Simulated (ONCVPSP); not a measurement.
Building the ONCV potential for erbium (PBE, scalar-relativistic).

| Item | Value |
| --- | --- |
| Element | erbium |
| Generator | ONCVPSP 4.0.1 |
| Type | optimised norm-conserving Vanderbilt (ONCV) |
| Functional | PBE |
| Relativity | scalar-relativistic |
| Frozen core | [Kr] 4d10 |
| Valence charge | 22 |
| Reference configuration | 4f11.5 5s2 5p6 5d0.5 6s2 |
| Partial waves | 5s+6s: rc 2.25 bohr, ncon 5, nbas 9, qcut 5.9 1/bohr, 2 projectors; 5p: rc 1.45 bohr, ncon 5, nbas 8, qcut 5.5 1/bohr, 2 projectors, debl 2.9 Ha; 5d: rc 2.60 bohr, ncon 4, nbas 7, qcut 4.2 1/bohr, 2 projectors, debl 1.9 Ha; 4f: rc 1.20 bohr, ncon 4, nbas 9, qcut 12.8 1/bohr, 2 projectors, debl 2.2 Ha |
| Local potential | polynomial inside 0.95 bohr (lpopt 5, dvloc0 0 Ha) |
| Core correction | Teter function, fcfact 3.75, rcfact 1.15 |

All-electron outer shells of the reference configuration (PBE, scalar-relativistic, ld1.x):

```json
{"shell": "4d", "level (eV)": "-168.91", "outermost node (bohr)": "0.25", "outermost maximum (bohr)": "0.51"}
{"shell": "5s", "level (eV)": "-54.00", "outermost node (bohr)": "0.60", "outermost maximum (bohr)": "1.11"}
{"shell": "5p", "level (eV)": "-28.14", "outermost node (bohr)": "0.65", "outermost maximum (bohr)": "1.28"}
{"shell": "4f", "level (eV)": "-6.25", "outermost node (bohr)": "–", "outermost maximum (bohr)": "0.51"}
{"shell": "6s", "level (eV)": "-4.18", "outermost node (bohr)": "1.50", "outermost maximum (bohr)": "3.30"}
{"shell": "5d", "level (eV)": "-1.53", "outermost node (bohr)": "0.73", "outermost maximum (bohr)": "1.97"}
```

Results:

```json
{
 "Cutoffs needed": "78 Ha and 182 Ha (the cutoffs (Ha) at which the residual kinetic energy of the hardest occupied pseudo-wave falls to 1 and 0.1 mHa per electron)",
 "Ghost test": "ghosts flagged at negative energy: s at -136.8 eV; GHOST(+) flagged for d at 68.9 eV, p at 158.7 eV; a true bound ghost makes a file unfit for plane-wave use",
 "Configuration tests": "tests left out (the all-electron energies of this program are off by 10 to 40 meV for near-neutral 4f atoms)",
 "rms error of d²Exc/dni dnj": "4.39 mHa without and 2.86 mHa with the model core"
}
```

Generation and tests took about 4.7 s on one core of a shared server CPU.
